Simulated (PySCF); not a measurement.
AsF₂GaH₄, neutral, multiplicity 1.

```xyz
8

Ga    -1.1119     0.3348     0.0000
H     -1.4777     1.8432     0.0000
F     -1.2530    -0.6532     1.4627
F     -1.2530    -0.6532    -1.4627
As     1.5651     0.0042     0.0000
H      2.4667     0.4308    -1.1405
H      1.9182    -1.4656     0.0000
H      2.4667     0.4308     1.1405
```

Geometry: B3LYP-D3(BJ)/def2-SVP. The structure was generated by enumeration; whether it is a known compound was not checked.

Computed with PySCF with PBE/pcSseg-1. Non-relativistic, no solvent.

Q: Give the absolute GIAO shielding of each atom: isotropic value and principal components (ppm). (Estimate from the structure and the level; the computed values follow.)

A: 
```
atom  σ(iso)     σ11     σ22     σ33   span
----  ------  ------  ------  ------  -----
Ga1   1497.1  1281.4  1527.2  1682.8  401.4
H2      25.8    19.2    20.4    37.7   18.5
F3     303.4   233.2   315.2   361.7  128.5
F4     303.4   233.2   315.2   361.7  128.5
As5   1752.0  1712.5  1765.3  1778.2   65.7
H6      27.7    21.3    21.6    40.1   18.8
H7      27.6    21.5    22.2    39.2   17.7
H8      27.7    21.3    21.6    40.1   18.8
```
